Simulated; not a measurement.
Q: Md3+, configuration [Rn] 5f12. Method: Dirac Kohn-Sham, PW91, spin-unpolarised, spherical densities, finite nucleus; open shells fill j = l - 1/2 first; Fermi nuclear charge, rms radius 5.89 fm (estimated from 0.836 A^(1/3) + 0.57 fm); computed with a radial shooting solver on a logarithmic mesh with Libxc functionals. Some entries of the table are withheld. Estimate them.

| orbital | occ. | eigenvalue (eV) | <1/r> (bohr^-1) |
|---|---|---|---|
| 1s1/2 | 2 | -145804.2 | 146.4 |
| 2s1/2 | 2 | -28273.00 | 37.89 |
| 2p1/2 | 2 | (1) | 37.99 |
| 2p3/2 | 4 | (2) | 25.42 |
| 3s1/2 | 2 | -7363.240 | 13.61 |
| 3p1/2 | 2 | -6953.309 | 13.55 |
| 3p3/2 | 4 | -5499.839 | 10.21 |
| 3d3/2 | 4 | -4854.059 | 10.11 |
| 3d5/2 | 6 | -4576.999 | 9.509 |
| 4s1/2 | 2 | -1993.930 | 5.839 |
| 4p1/2 | 2 | -1801.603 | 5.737 |
| 4p3/2 | 4 | -1405.253 | 4.593 |
| 4d3/2 | 4 | (3) | 4.421 |
| 4d5/2 | 6 | (4) | 4.209 |
| 4f5/2 | 6 | -631.6346 | 3.974 |
| 4f7/2 | 8 | -612.0857 | 3.894 |
| 5s1/2 | 2 | -482.4150 | 2.657 |
| 5p1/2 | 2 | -402.2064 | 2.547 |
| 5p3/2 | 4 | -298.5779 | 2.106 |
| 5d3/2 | 4 | -181.0988 | 1.888 |
| 5d5/2 | 6 | -165.7987 | 1.802 |
| 6s1/2 | 2 | -91.1057 | (5) |
| 6p1/2 | 2 | -66.7375 | 0.9915 |
| 6p3/2 | 4 | -50.0949 | 0.8057 |
| 5f5/2 | 6 | -36.6964 | (6) |
| 5f7/2 | 6 | -34.4279 | (7) |
| 7s1/2 | 0 | (8) | 0.4365 |
| 6d3/2 | 0 | -24.3645 | 0.5616 |
| 6d5/2 | 0 | -23.2025 | 0.5335 |
| 7p1/2 | 0 | -19.5272 | 0.3807 |
| 7p3/2 | 0 | -16.8258 | 0.3391 |

A: 
(1) 2p1/2 eigenvalue (eV): -27401.12
(2) 2p3/2 eigenvalue (eV): -21241.58
(3) 4d3/2 eigenvalue (eV): -1101.665
(4) 4d5/2 eigenvalue (eV): -1031.711
(5) 6s1/2 <1/r> (bohr^-1): 1.110
(6) 5f5/2 <1/r> (bohr^-1): 1.302
(7) 5f7/2 <1/r> (bohr^-1): 1.263
(8) 7s1/2 eigenvalue (eV): -24.9982

Run time: the calculation behind this took 0.25 s on one thread (processor not recorded).
